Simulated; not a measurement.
Consider the formal exchange of groups at a B–B bond: `ClBB[SeH]` + `FCCl` → `ClB[SeH]` + `FCBCl`.

Gas-phase electronic energies from the program, PBE0-D4/def2-TZVP geometries. CCSD(T)/CBS adds triple-zeta CCSD(T) − MP2 to the extrapolated MP2 energy (def2 sets, frozen cores). This one scheme is used for every species. Functionals use def2-TZVPP. HSE06 is defined as in plane-wave codes. For Se outer-core shells are correlated without core-valence functions, which leaves a few kJ/mol of doubt a bond. Scalar relativity is left out up to krypton. Each species was taken in one conformer, which may not be the lowest.

(1) Is it downhill or uphill in electronic energy at CCSD(T)/CBS, and by how much? (Best estimate.)

(2) What do these levels give: r2SCAN-D4, r2SCAN0-D4, HSE06-D4, BHLYP-D4, ωB97X-V, PBE, BLYP, r2SCANh, r2SCAN0, MP2/def2-SVP, CCSD/def2-SVP, HF/CBS(def2)? (Estimate.)

Largest T1 diagnostic among the species: 0.014.

## Answers

(1) The calculation gave: Downhill: ΔE = -146.0 kJ/mol.

(2) The program gave: r2SCAN-D4 -147.8, r2SCAN0-D4 -149.8, HSE06-D4 -144.0, BHLYP-D4 -149.1, ωB97X-V -145.3, PBE -140.5, BLYP -141.3, r2SCANh -148.9, r2SCAN0 -150.0, MP2/def2-SVP -169.8, CCSD/def2-SVP -162.8, HF/CBS(def2) -147.9 kJ/mol.

From BLYP to BHLYP (50 % exact exchange), in def2-TZVPP and without D4, ΔE moves by −8.2 kJ/mol. At CCSD(T), def2-SVP lies −16.1 kJ/mol from the extrapolated value and def2-TZVPP −0.1 kJ/mol.

Wall times of runs on species here (5 to 7 atoms): CCSD(T)/def2-SVP single point (4 runs), 0.35 to 3.7 s each; PBE0-D4/def2-TZVP vibrational analysis (4 runs), 9.5 s to 1.7 min each. They ran on 2 to 4 threads of Arm Neoverse V1 or Arm Neoverse V2 (where recorded). Some hosts were shared with other jobs. The program was a development build.
